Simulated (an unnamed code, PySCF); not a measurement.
Gas-phase reaction (SMILES): C[O][Ge]([CH3])([CH3])[CH3] [methoxy(trimethyl)germane] + F (HF) -> [CH3][Ge]([CH3])([CH3])[F] [fluoro(trimethyl)germane] + CO (CH4O) [methanol]; hydrogen fluoride cleaves one Ge-O bond, a model of a ligand-exchange step.

Each molecule is optimised on its own at B3LYP-D3(BJ)/def2-TZVP (unnamed code), one conformer each, not searched for the lowest. Correlated levels leave the core frozen unless marked. No spin-orbit coupling. Frozen are the shells of the preceding noble gas and the d and f shells that filled before the atom's block. Non-relativistic. Basis-set limits of correlation are two-point, X^-3; Hartree-Fock from the larger set. Thermal terms are rigid-rotor harmonic-oscillator values from B3LYP-D3(BJ) frequencies (unnamed code or PySCF) at 298.15 K and 1 atm. 1 Eh = 627.5095 kcal/mol.

```
species                      E, CCSD(T)/CBS(cc-pVTZ,cc-pVQZ) (unnamed code) (Eh)  E, r2SCAN-D4/def2-TZVPD (unnamed code + dftd4) (Eh)  H - E (Eh)
---------------------------  ---------------------------------------------  ---------------------------------------------  ----------
C[O][Ge]([CH3])([CH3])[CH3]                                    -2310.16052                                    -2311.86093     0.16310
F (HF)                                                          -100.39146                                     -100.44728     0.01259
[CH3][Ge]([CH3])([CH3])[F]                                     -2294.95877                                    -2296.62038     0.12154
CO (CH4O)                                                       -115.60979                                     -115.70530     0.05533
```

### Question
Work out ΔE and ΔH at 298.15 K at the first level, then ΔH at the second.

### Answer

1. ΔE = [(-2294.95877) + (-115.60979)] - [(-2310.16052) + (-100.39146)] = -0.01658 Eh = -10.4 kcal/mol at CCSD(T)/CBS(cc-pVTZ,cc-pVQZ).
2. The terms H - E add up to 0.00118 Eh, so ΔH = (-0.01658 + (0.00118))×627.5095 = -9.7 kcal/mol.
3. At r2SCAN-D4/def2-TZVPD the same steps give ΔE = -11.0 and ΔH = -10.2 kcal/mol, a shift of -0.5 from the first level.
4. These values are not checked against measurement here, since the tables used lack a sound gas-phase enthalpy of formation for at least one species.
